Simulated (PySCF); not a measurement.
## Vibration and rotation of AtN

ROHF-CCSD(T) constants of AtN, triplet, unpaired electrons π ↑↑ (basis At x2c-TZVPPall, N x2c-TZVPPall; spin-free X2C with a Gaussian nucleus; PySCF 2.14; masses 209.9871 and 14.0031 u):

* ωe: 545.4 cm⁻¹
* ωexe: 4.06 cm⁻¹
* Be: 0.29383 cm⁻¹
* αe: 0.00252 cm⁻¹
* D (centrifugal): 3.41e-07 cm⁻¹
* De to At + N: 1.49 eV

**Question.** Give the vibrational terms G(v) and spacings up to v = 6.

**Answer.** G(v) = ωe(v+½) − ωexe(v+½)².

```csv
v,G(v) (cm⁻¹),G(v) − G(v−1),Bv (cm⁻¹)
0,271.7,,0.2926
1,809.0,537.3,0.2900
2,1338.1,529.2,0.2875
3,1859.2,521.0,0.2850
4,2372.1,512.9,0.2825
5,2876.9,504.8,0.2800
6,3373.6,496.7,0.2774
```

**Question.** How well does the Morse estimate ωe²/(4ωexe) reproduce De, and what is D0?

**Answer.** It gives 2.27 eV, 152 % of the computed De. D0 = De − G(0) = 1.49 − 0.03 = 1.46 eV.

Correlated steps freeze 35 core orbitals. Spin–orbit coupling is left out, which matters for elements this heavy, above all for dissociation energies. The state was picked by a PBE0 search and need not be the measured ground state.
